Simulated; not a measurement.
F₂H₄N₂Sn, SMILES `[NH2][Sn]([NH2])([F])[F]`. Total charge 0; spin multiplicity 1. Sn takes the def2 core potential.

Cartesian coordinates in Å:
```
N 1.174 1.232 -0.536
Sn -0.411 0.094 -0.154
N -0.014 -1.497 0.969
F -1.843 0.973 0.759
F -1.145 -0.288 -1.877
H 1.535 1.717 0.275
H 1.003 1.907 -1.270
H 0.550 -2.197 0.504
H -0.850 -1.940 1.330
```

(1) List the harmonic frequencies (cm⁻¹, unscaled) at PBE0-D4/def2-TZVP. (Estimate.)

(2) Is this a minimum?

(3) Give the ideal-gas thermochemistry at 298.15 K and 1 bar (rigid rotor, harmonic oscillator; point group C2, symmetry number 2).

(4) And at 400, 500, 600, 800 and 1000 K?

(5) Rotational constants (cm⁻¹)?

## Answers

(1) Computed: 107, 120, 137, 169, 175, 187, 233, 540, 543, 629, 629, 664, 679, 874, 879, 1561, 1564, 3551, 3552, 3650, 3650.

(2) Yes, all 21 modes are real.

(3) Zero-point energy 144.1 kJ/mol; H(298) − E = 168.3 kJ/mol; entropy 370.5 J/(mol·K), of which translation 174.2, rotation 107.8, vibration 88.5; G(298) − E = 57.9 kJ/mol.

(4) 
```
T (K)  H − E (kJ/mol)  S (J/mol/K)  G − E (kJ/mol)
  400           181.2        407.5            18.2
  500           195.0        438.3           -24.1
  600           209.7        465.1           -69.3
  800           240.9        509.8          -167.0
 1000           273.9        546.6          -272.8
```

(5) 0.09809, 0.09139, 0.08662.

Wall-clock times of runs on this molecule (9 atoms): PBE0-D4/def2-TZVP relaxation, 26 s; PBE0-D4/def2-TZVP vibrational analysis, 2.2 min. They ran on 4 threads of Arm Neoverse V1. The hosts were shared, so the times are rough. The program was a development build.
